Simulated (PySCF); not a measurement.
Compound: C6H5NP2S.
Numbering: `[CH3:1][S:2][c:3]1[cH:4][p:5][c:6]([C:7]#[N:8])[p:9][cH:10]1`

Definitions: NICS(0) = −σiso at the ring centroid; NICS(1) = −σiso and NICS(1)zz = −σzz at ±1 Å along the ring normal z. Level: GIAO PBE0/pcSseg-1 (PySCF, non-relativistic, gas phase) on the GFN2-xTB geometry, one conformer.

Ring bond lengths (Å), with Mayer bond orders in brackets: C3–C4 1.392 (1.36), C4–P5 1.723 (1.38), P5–C6 1.755 (1.19), C6–P9 1.748 (1.23), P9–C10 1.730 (1.34), C10–C3 1.383 (1.35).

What do the NICS probes read (ppm)?

| ring | type | NICS(0) | NICS(1), two faces | NICS(1)zz, two faces | rms pucker (Å) | centre to ring atoms, mean (Å) |
| --- | --- | --- | --- | --- | --- | --- |
| C3–C4–P5–C6–P9–C10 | 6-membered ring with 2 P; formal bonds all aromatic | -5.8 | -8.9 / -8.9 | -19.9 / -19.9 | 0.00 | 1.61 |

What can be read from them?

- C3–C4–P5–C6–P9–C10: mean NICS(1)zz -19.9 ppm, shielded.

And the bond-length index? Use HOMA with the parameters of Krygowski (1993).

- C3–C4–P5–C6–P9–C10: HOMA 0.85; the largest term is that of P5–C6, α(R − Ropt)² = 0.38.

What is the mean of the two in-plane components of NICS at the first NICS(1) probe listed for ring C3–C4–P5–C6–P9–C10, 1 Å off the ring?

The isotropic value is a third of the trace: (3 × -8.9 − (-19.9))/2 = -3.4 ppm.

How shielded are the nuclei of the rings and their hydrogens (means over atoms taken as equivalent)?

```json
{"atoms": "C3", "environment": "substituted aromatic carbon", "σ isotropic (ppm)": "30.8"}
{"atoms": "C4 (×2)", "environment": "aromatic CH carbon", "σ isotropic (ppm)": "31.9"}
{"atoms": "P5 (×2)", "environment": "phosphorus bonded to 2 C", "σ isotropic (ppm)": "15.9"}
{"atoms": "C6", "environment": "substituted aromatic carbon", "σ isotropic (ppm)": "19.9"}
{"atoms": "H on C4 (×2)", "environment": "aromatic hydrogen", "σ isotropic (ppm)": "22.85"}
```

Shape of the structure used: `[CH3:1][S:2][c:3]1[cH:4][p:5][c:6]([C:7]#[N:8])[p:9][cH:10]1`: C1–S2–C3–C4 180°.

Run time: the PBE0/pcSseg-1 NMR shielding run behind this (15 atoms in its input) took 1.7 min of wall time on one thread (processor not recorded).
